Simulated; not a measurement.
Rg, 111 electrons, occupied as [Rn] 5f14 6d8.5 7s2 7p0.5 (fractional occupations, a model configuration).

All-electron calculation, Dirac Kohn-Sham, LDA (Slater exchange, Perdew-Wang correlation), spin-unpolarised, spherical densities, point nucleus; open shells fill j = l - 1/2 first. Program: a radial shooting solver on a logarithmic mesh with Libxc functionals.

Energy parts (eV):
part                       energy
total                 -1260530.39
kinetic                1822302.35
electron-nucleus      -3514890.32
Hartree                 450288.15
exchange-correlation    -18230.57

Orbitals (lengths in bohr, moments of r in powers of bohr):
\begin{tabular}{lrrrrr}
orbital & occ. & eigenvalue (eV) & <r^4> & <1/r> & <r> \\ \hline
1s1/2 & 2 & -188025.7 & 6.465e-08 & 187.3 & 0.009905 \\
2s1/2 & 2 & -38039.21 & 7.818e-06 & 49.89 & 0.04072 \\
2p1/2 & 2 & -36830.54 & 4.157e-06 & 49.48 & 0.03182 \\
2p3/2 & 4 & -26485.94 & 0.00001223 & 28.43 & 0.04509 \\
3s1/2 & 2 & -10150.75 & 0.0002830 & 17.38 & 0.1080 \\
3p1/2 & 2 & -9616.515 & 0.0002313 & 17.18 & 0.1003 \\
3p3/2 & 4 & -7119.559 & 0.0005035 & 11.57 & 0.1239 \\
3d3/2 & 4 & -6367.729 & 0.0003033 & 11.47 & 0.1056 \\
3d5/2 & 6 & -5938.645 & 0.0003692 & 10.64 & 0.1121 \\
4s1/2 & 2 & -2877.302 & 0.005346 & 7.358 & 0.2321 \\
4p1/2 & 2 & -2627.481 & 0.005211 & 7.208 & 0.2283 \\
4p3/2 & 4 & -1918.802 & 0.01019 & 5.297 & 0.2718 \\
4d3/2 & 4 & -1554.708 & 0.009679 & 5.132 & 0.2632 \\
4d5/2 & 6 & -1439.908 & 0.01137 & 4.833 & 0.2747 \\
4f5/2 & 6 & -961.3378 & 0.009384 & 4.620 & 0.2541 \\
4f7/2 & 8 & -927.6974 & 0.01011 & 4.509 & 0.2595 \\
5s1/2 & 2 & -736.4001 & 0.07810 & 3.386 & 0.4601 \\
5p1/2 & 2 & -627.5584 & 0.08648 & 3.257 & 0.4691 \\
5p3/2 & 4 & -425.4698 & 0.1691 & 2.515 & 0.5554 \\
5d3/2 & 4 & -274.1657 & 0.2269 & 2.310 & 0.5889 \\
5d5/2 & 6 & -245.6377 & 0.2699 & 2.186 & 0.6150 \\
5f5/2 & 6 & -68.3494 & 0.6310 & 1.801 & 0.7235 \\
5f7/2 & 8 & -62.5164 & 0.7007 & 1.753 & 0.7413 \\
6s1/2 & 2 & -129.5331 & 1.415 & 1.485 & 0.9488 \\
6p1/2 & 2 & -91.5780 & 1.949 & 1.362 & 1.019 \\
6p3/2 & 4 & -50.9003 & 4.681 & 1.043 & 1.260 \\
6d3/2 & 4 & -10.3749 & 21.06 & 0.7615 & 1.714 \\
6d5/2 & 4.5 & -7.4549 & 32.01 & 0.6961 & 1.872 \\
7s1/2 & 2 & -9.9858 & 77.58 & 0.5173 & 2.486 \\
7p1/2 & 0.5 & -3.3398 & 285.9 & 0.3887 & 3.291 \\
7p3/2 & 0 & -1.0416 & 1590 & 0.2598 & 4.878 \\
\end{tabular}

The highest occupied level is 7p1/2 at -3.340 eV. Summed over all electrons, <r^2> = 82.17 bohr^2, which gives a Langevin (diamagnetic) susceptibility term of -65.1 x 10^-6 cm^3/mol. The density falls to 0.001 e/bohr^3 at r = 4.47 bohr.

Cost: the run behind this took 0.33 s on one thread (processor not recorded).
